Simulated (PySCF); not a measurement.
A mixed set of molecules. Computed with TDDFT CAM-B3LYP/def2-SVPD, vertical, gas phase, core orbitals frozen in the response (PySCF). Geometries: GFN2-xTB; one conformer of each isolated species. Triplets are in the Tamm–Dancoff approximation. Ions are computed without counter-ions or solvent.

Question: Rank by computed LUMO energy, lowest first.
A. `Fc1cc[o+]c(F)c1F`
B. `P1(C)CCC1`
C. `CC(C)[Si](N)(N)O`
D. `C=C/C(C#N)=C/[SiH3]`
E. `[H]/P=C(/C)CC`
F. `O=C(O)[Si@@H]1CC[SiH2]O1`
G. `C[Si@@H](O)NCCN`

Answer: A (-7.35 eV), D (-1.03 eV), E (-0.20 eV), F (0.21 eV), C (0.83 eV), G (1.12 eV), B (1.43 eV).

```csv
SMILES,LUMO (eV),T1 (eV),HOMO (eV),f (S1),S1 (eV),gap (eV),S1 mainly
Fc1cc[o+]c(F)c1F,-7.35,3.39,-15.36,0.149,5.08,8.02,H→L (94%)
C=C/C(C#N)=C/[SiH3],-1.03,2.96,-8.73,0.638,5.33,7.69,H→L (97%)
[H]/P=C(/C)CC,-0.20,2.69,-8.06,0.010,4.88,7.86,H-1→L (95%)
O=C(O)[Si@@H]1CC[SiH2]O1,0.21,4.26,-9.21,0.003,4.91,9.42,H→L (86%)
CC(C)[Si](N)(N)O,0.83,6.26,-8.79,0.030,6.55,9.62,H→L (79%)
C[Si@@H](O)NCCN,1.12,6.00,-8.11,0.008,6.25,9.22,H→L+1 (37%)
CP1CCC1,1.43,4.66,-7.64,0.053,5.79,9.07,H→L+1 (91%)
```

H and L stand for HOMO and LUMO.

Timing: 7 timed runs behind this (TDDFT CAM-B3LYP/def2-SVPD; inputs of 11 to 19 atoms) took 18 to 89 s of wall time each (median 57 s), on one thread of various Arm Neoverse and Intel Xeon processors. The hosts were shared with other jobs, which can slow a run.
